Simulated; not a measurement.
Lu4+, configuration [Xe] 4f13. All-electron calculation, Dirac Kohn-Sham, revPBE, spin-unpolarised, spherical densities, finite nucleus; open shells are shared between the two j in proportion to 2j + 1; Fermi nuclear charge, rms radius 5.37 fm. Program: a radial shooting solver on a logarithmic mesh with Libxc functionals.

Normalised radial functions P(r) = r R(r) (large component), r in bohr:

```
   r/bohr * 4d3/2, o 4d5/2, + 5s1/2 (the largest magnitude, 1.44, reaches the edge; | marks zero, & curves that meet)
  0.00282                             & +
 0.004274                             &  +
 0.006479                             &  +
 0.009822                             &  +
  0.01489                             & +
  0.02257                             +&
  0.03394                          +  |  &
  0.05145                        +    |     o*
  0.07799                          +  |           &
   0.1182                             |    +          &
   0.1792                             |      +  *o
   0.2717                    *o   +   |
   0.4118  *o              +          |
   0.6243     &                       |    +
   0.9464                   &         |                   +
    1.435                           & |              +
    2.157                             &   +
     3.27                             &
```

4d3/2: eigenvalue -246.36 eV, 1 radial node at r = 0.229 bohr, <r> = 0.539 bohr, 90 % of the charge inside 0.810 bohr. 4d5/2: eigenvalue -236.40 eV, 1 radial node at r = 0.233 bohr, <r> = 0.550 bohr, 90 % of the charge inside 0.827 bohr. 5s1/2: eigenvalue -105.42 eV, 4 radial nodes at r = 0.0232, 0.0922, 0.240, 0.566 bohr, <r> = 1.14 bohr, 90 % of the charge inside 1.64 bohr.

Timing: the run behind this took 0.19 s on one thread of Arm Neoverse N1. The host was shared with other jobs.
